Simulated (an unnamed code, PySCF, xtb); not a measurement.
Energy difference 2 R1 + R2 + R3 + 3 R4 → 6 P1 + P2, each structure at its B3LYP-D3(BJ)/def2-SVP stationary point, reached from a drawn start (curvature not checked).
P1, H2 (SMILES [H][H]) (charge 0, multiplicity 1):
```xyz
2

H      0.000     0.000     0.380
H      0.000     0.000    -0.380
```
R1, H2O (SMILES O) (charge 0, multiplicity 1, Z-matrix in Å and degrees):
```
O
H 1 0.9667
H 1 0.9667 2 103.09
```
R2: HCl (SMILES Cl), charge 0, multiplicity 1.
R3: HF (SMILES F), charge 0, multiplicity 1.
R4, SiH4 (SMILES [SiH4]) (charge 0, multiplicity 1):
```xyz
5

Si     0.00000     0.00000     0.00000
H      0.86055     0.86055     0.86055
H     -0.86055    -0.86055     0.86055
H     -0.86055     0.86055    -0.86055
H      0.86055    -0.86055    -0.86055
```
P2, ClFH6O2Si3 (SMILES F[Si](Cl)(O[SiH3])O[SiH3]) (charge 0, multiplicity 1, Z-matrix in Å and degrees):
```
O
Si 1 1.6284
F 2 1.6079 1 109.40
O 2 1.6226 3 108.81 1 -121.04
Si 4 1.6746 2 141.74 3 124.62
Si 1 1.6757 2 142.81 3 98.91
H 5 1.4847 4 107.52 2 169.87
H 6 1.4850 1 107.25 2 -170.13
H 6 1.4880 8 110.12 1 119.02
H 5 1.4882 7 110.22 4 -119.59
H 6 1.4882 8 110.27 9 121.31
H 5 1.4895 7 110.14 10 -121.03
Cl 2 2.0511 3 107.33 4 -119.84
```

P less R. No zero-point or thermal terms. One arrangement of each flexible species, with no search for the lowest.

Correlated levels freeze the cores.

Codes used: unnamed code (Gaussian orbitals); PySCF for the D3/D4 terms; xtb for the GFN methods. Each number belongs to the level named beside it.

| level | reaction energy (kJ/mol) |
|---|---|
| GFN2-xTB | -468.6 |
| HF/cc-pV(T+d)Z | -514.2 |
| SVWN5/def2-TZVPP | -501.5 |
| r2SCAN-D3(BJ)/def2-TZVPP | -562.5 |
| B3LYP/def2-TZVPP | -505.2 |
| B3LYP-D3(BJ)/def2-TZVPP | -540.2 |
| MP2/cc-pV(D+d)Z | -488.7 |
| CCSD/cc-pV(T+d)Z | … |
| CCSD(T)/cc-pV(T+d)Z | … |

**Question.** Some entries are withheld; supply them.

**Answer.** 
- CCSD/cc-pV(T+d)Z, reaction energy (kJ/mol): -528.6
- CCSD(T)/cc-pV(T+d)Z, reaction energy (kJ/mol): -541.8

The unnamed code is a first-principles code.
